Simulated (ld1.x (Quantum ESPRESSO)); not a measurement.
## Mn: PAW pseudisation with LDA (PZ), scalar-relativistic reference atom.

```
Element                 : Mn (Z = 25)
Generator               : ld1.x (Quantum ESPRESSO) 7.5
Type                    : PAW
Functional              : LDA (PZ)
Relativity              : scalar-relativistic
Frozen core             : [Ne] 3s2
Valence charge          : 13
Reference configuration : 3p6 3d5.5 4s1.5 4p0
Partial waves           : 4s (bound): rcut 2.65, rcutus 2.90 bohr; 4s channel at 0.5 Ry: rcut 2.65, rcutus 2.90 bohr; 3p (bound): rcut 1.65, rcutus 1.80 bohr; 4p (bound, empty): rcut 1.65, rcutus 1.80 bohr; 3d (bound): rcut 1.15, rcutus 1.50 bohr; 3d channel at 0.1 Ry: rcut 1.15, rcutus 1.50 bohr
Local potential         : all-electron potential smoothed inside 2.55 bohr (lloc = -1)
Core correction         : a·sin(br)/r model core inside 1.05 bohr
Augmentation charge     : PSQ, inside the norm-conserving radii
```

Task: Does the generator finish with these settings?

Result: Yes, a potential is produced and its reference levels are reproduced.

Task: Estimate the cutoffs (Ry, on a coarse ladder) from which the occupation-weighted sum of valence levels, in a spherical-Bessel basis at the reference potential, stays within 10 and 1 mRy of its value at 400 Ry.

Result: 45 Ry and 80 Ry.

Task: What does a ghost test show?

Result: No extra level below or beside the all-electron valence levels (s, p, d, f tested).

Task: Is the overlap operator S = 1 + Σ q|β⟩⟨β| positive definite (Bessel basis up to 400 Ry)?

Result: Yes: its lowest eigenvalue is 0.09 (p channel).

Task: Which valence shell sets the plane-wave cutoff?

Result: 3d: its level needs 50 Ry to come within 1 mRy, against 30 Ry for 3p.

Its largest configuration-test error is -3.6 meV (3p6 3d5 4s0 4p0). Test run stopped at test 5 of 9 (negative rho), 2 before it not solved. Not counted: 3p6 3d5 4s2 4p0 (solver errors, printed error -1686 eV); 3p6 3d6 4s1 4p0 (pseudo-atom not self-consistent, printed error -9.7 eV).

The run behind this took 2.1 s (wall time) on one thread (processor not recorded).
